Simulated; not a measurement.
The input (input.yaml):

```yaml
crystal:
  periodic: [false, false, false]
  atoms:
    - { symbol: B, position_ang: [0.54, 0.0163, 1.4483] }
    - { symbol: C, position_ang: [-0.1548, 0.6046, -0.1759] }
    - { symbol: C, position_ang: [-0.5491, -0.5507, -1.0833] }
    - { symbol: S, position_ang: [2.121, 0.4994, 1.8488] }
    - { symbol: H, position_ang: [1.1003, 0.3339, 0.3756] }
    - { symbol: F, position_ang: [-0.3618, -0.8191, 1.9475] }
    - { symbol: H, position_ang: [0.2863, 1.4246, -0.7464] }
    - { symbol: H, position_ang: [-1.0276, 1.0174, 0.3311] }
    - { symbol: H, position_ang: [-1.3205, -0.2377, -1.7875] }
    - { symbol: H, position_ang: [0.3059, -0.9046, -1.6569] }
    - { symbol: H, position_ang: [-0.9397, -1.384, -0.5014] }
basis:
  gaussian: { orbitals: def2-SVP }
hamiltonian:
  xc: b3lyp
relax:
  f_tol: 0.15
  max_steps: 25
  restrain:
    - { distance: [4, 1], at: 1.07, k: 30.0 }
    - { distance: [0, 1], at: 2.9, k: 30.0 }
    - { distance: [4, 3], at: 2.66, k: 30.0 }
```

Run as:

```bash
$ dft run input.yaml --threads 2 --pin off --max-ram 3072MiB --backend cpu --events-out ev --progress --plain --runs-dir out
```

Hardware: 2 threads of AMD EPYC 9R45 96-Core Processor (Zen 5), on a shared host.

**Question.** Roughly how long does this run take, and how much memory?

**Answer.** 14 s, with a peak of 0.24 GiB, for 11 ionic steps.
